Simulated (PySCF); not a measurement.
# Electric field gradients and quadrupole coupling constants

Compound: C₂H₈F₄OSi₃.
Geometry (GFN2-xTB, Å), atoms numbered from 1 in this order:
```xyz
18
C2H8F4OSi3 angstrom
F     -2.9678   -0.5164    2.6694
C     -2.8309   -0.0559    1.4149
F     -4.0526   -0.1303    0.8579
O     -1.9569   -0.8539    0.7279
C     -0.8875   -0.2571    0.1306
F     -0.1677    0.4525    1.0615
F     -1.3184    0.7230   -0.7291
Si     0.2048   -1.5955   -0.7573
Si     1.8013   -0.3485   -1.8946
Si     2.5455    1.5969   -0.8451
H     -2.5312    1.0034    1.4601
H     -0.8129   -2.3729   -1.4666
H      0.6315   -2.4043    0.3872
H      1.2606   -0.0630   -3.2362
H      2.9047   -1.2864   -2.1685
H      3.5568    2.2878   -1.6516
H      1.4535    2.5421   -0.6200
H      3.1584    1.2848    0.4479
```

Field gradients from the PBE0/pcSseg-1 density (PySCF, non-relativistic), principal values in atomic units, ordered |Vxx| ≤ |Vyy| ≤ |Vzz|:

| atom | Vxx | Vyy | Vzz |
| --- | --- | --- | --- |
| O4 | -0.2920 | -1.6033 | 1.8953 |

Find the asymmetry η = (Vxx − Vyy)/Vzz and the couplings χ = eQV/h (234.96 MHz × Q in barn × V in au), with Q(17O) = −0.0256 b.

```
atom   environment  nucleus     η  χzz (MHz)  χxx (MHz)  χyy (MHz)
  O4  ether oxygen      17O  0.69     -11.40       1.76       9.64
```

What is Vzz at O4 in SI units (1 au = 9.71736 × 10²¹ V/m²)?

1.8953 au = 18.417 × 10²¹ V/m².

And the gradient at the other heavy atoms, for which no coupling is worked out here?

```
atom              environment  Vzz (au)     η
  F1  fluorine of a CF2 group     2.952  0.04
  C2              CHF2 carbon    -0.435  0.33
  F3  fluorine of a CF2 group     2.944  0.05
  C5               CF2 carbon    -0.581  0.23
  F6  fluorine of a CF2 group     2.824  0.03
  F7  fluorine of a CF2 group     2.829  0.01
 Si8             SiH2 silicon     0.457  0.10
 Si9             SiH2 silicon     0.169  0.37
Si10             SiH3 silicon     0.194  0.27
```

Were the hydrogens deuterons (Q(2H) = 0.00286 b), χzz would run from 106 kHz (H14 and H15) to 172 kHz (H11).

Geometry: GFN2-xTB, one conformer, isolated molecule. GFN2-xTB bond lengths can be off by several hundredths of an ångström, more for odd bonds, and the gradients follow them. The small basis limits the accuracy of the gradients.

The PBE0/pcSseg-1 NMR shielding run behind this (18 atoms in its input) needed 2 min of wall time on one thread of Arm Neoverse N1, with a peak memory of 1 GiB. The host was shared with other jobs.
